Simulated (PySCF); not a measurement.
The numbers below are computed, except where a source is named.
**CH9GeO2Si2**

The system: CH9GeO2Si2, a small molecule (built as: Ge site whose three back bonds go to CH3, OSiH3, OSiH3); neutral, doublet. The structure, one conformer, was relaxed in the gas phase by PBE0-D3(BJ)/def2-SVP. No frequency run checks that it is a minimum.

SMILES: [CH3][Ge]([O][SiH3])[O][SiH3]

Coordinates in Å:
```
Ge1     0.341   -1.098   -0.539
C2     -0.795   -1.882   -1.927
O3      0.772    0.531   -1.123
Si4     1.386    1.955   -0.529
O5     -0.716   -0.867    0.881
Si6    -0.679   -0.123    2.365
H7     -0.232   -1.962   -2.866
H8     -1.651   -1.204   -2.057
H9     -1.145   -2.872   -1.609
H10     2.330    2.531   -1.530
H11     2.122    1.723    0.754
H12     0.285    2.932   -0.277
H13    -0.541    1.359    2.215
H14    -1.956   -0.427    3.071
H15     0.468   -0.621    3.186
```

EPR values by unrestricted B3LYP, IGLO-III on C O Si, def2-TZVP-core on Ge, pcH-1 on H (-core: s and p functions uncontracted, three tight s functions added).

(1) Predict g and the largest hyperfine couplings. Where does the spin sit?

(2) How do the isotropic couplings move with BHandHLYP?

## Answers

(1) g = 1.9926, 2.0002, 2.0023. The spin sits on Ge1 (67 %, bonded to 1 C + 2 O) by Mulliken populations.
```tsv
atom	isotope	isotropic (MHz)	dipolar, principal values (MHz)
Ge1	73Ge	-318.5	-49.6, 24.4, 25.2
C2	13C	113.8	-15.9, -15.4, 31.3
O3	17O	-31.3	-31.5, 15.7, 15.8
O5	17O	-28.8	-32.5, 16.2, 16.3
H8	1H	30.0	-8.2, -0.1, 8.3
H9	1H	-11.5	-8.3, -2.2, 10.5
```

(2) Ge1 -318.5 to -338.1 MHz, C2 113.8 to 115.5 MHz, O3 -31.3 to -35.8 MHz, O5 -28.8 to -33.4 MHz.

Hyperfine couplings lack scalar relativity, which matters from Cu on.

Run times: of two timed runs behind this (inputs of 15 atoms), the shorter took 4.5 min of wall time and the longer 4.6 min, on one thread of Arm Neoverse V1. The hosts were shared with other jobs.
